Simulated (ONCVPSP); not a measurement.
# What one change does to a pseudopotential (Po (Z = 84), ONCV)

```
Element                 : Po (Z = 84)
Generator               : ONCVPSP 4.0.1
Type                    : optimised norm-conserving Vanderbilt (ONCV)
Functional              : PBE
Relativity              : scalar-relativistic
Frozen core             : [Xe] 4f14
Valence charge          : 16
Reference configuration : 5d10 6s2 6p4
Partial waves           : 6s: rc 1.60 bohr, ncon 5, nbas 9, qcut 3.1 1/bohr, 1 projector; 6p: rc 2.45 bohr, ncon 4, nbas 8, qcut 2.8 1/bohr, 3 projectors, debl 2.5 Ha; 5d: rc 1.60 bohr, ncon 3, nbas 8, qcut 9.9 1/bohr, local
Local potential         : the d channel
Core correction         : Teter function fitted to the true core (icmod 2), fcfact 0.55
```

All-electron outer shells of the reference configuration (PBE, scalar-relativistic, ld1.x):

```csv
shell,level (eV),outermost node (bohr),outermost maximum (bohr)
5s,-171.91,0.43,0.76
5p,-106.19,0.47,0.83
5d,-33.23,0.50,0.99
6s,-16.91,0.96,1.79
6p,-5.62,1.11,2.30
```

Change: d: nproj 1; local potential polynomial inside 1.15 bohr (lpopt 5, dvloc0 3 Ha).

Cutoffs: the cutoffs (Ha) at which the residual kinetic energy of the hardest occupied pseudo-wave falls to 1 and 0.1 mHa per electron; they do not see the model core or the augmentation charge, which bear on the density cutoff. Errors are all-electron minus pseudo energies relative to the spin-unpolarised reference configuration.

What does the change do?

The potential gets neither clearly harder nor softer (82 Ha and 94 Ha → 82 Ha and 94 Ha); both files keep a bound ghost (s); the errors of the 4 common tests hardly move; the range in which the p phases agree narrows (upper end at the end of the scan → 3.1).

```csv
quantity,base,changed
"cutoff, loose",82 Ha,82 Ha
"cutoff, tight",94 Ha,94 Ha
bound ghosts,s,s
GHOST(+) flags under 300 eV,p at 137.0 eV,p at 85.4 eV
"error for 5d10 6s2 6p3, meV [ΔE 9.21 eV]",-5.2,-5.0
"error for 5d10 6s2 6p2, meV [ΔE 26.21 eV]",-18,-17
"error for 5d10 6s2 6p1, meV [ΔE 51.71 eV]",-42,-39
"error for 5d9 6s2 6p5, meV [ΔE 29.35 eV]",-143,-131
s: phases at 1.62 bohr within 0.05 rad from the reference energy up to (Ha; the scan ends near 5),1.5,0.6
p: phases at 2.49 bohr within 0.05 rad from the reference energy up to (Ha; the scan ends near 5),to the end of the scan,3.1
d: phases at 1.62 bohr within 0.05 rad from the reference energy up to (Ha; the scan ends near 5),2.0,2.3
"rms error of d²Exc/dni dnj with the model core, mHa",0.70,0.70
```

 A true bound ghost makes a file unfit for plane-wave use even where its test errors are small: the radial tests pick states by their node count and pass the ghost by.

The phases are scanned on a grid, which can step over a narrow ghost, so a range of agreement may be shorter than given.

Run times: of two timed runs behind this, the shorter needed 3.3 s of wall time and the longer 3.9 s, on one thread (processor not recorded).
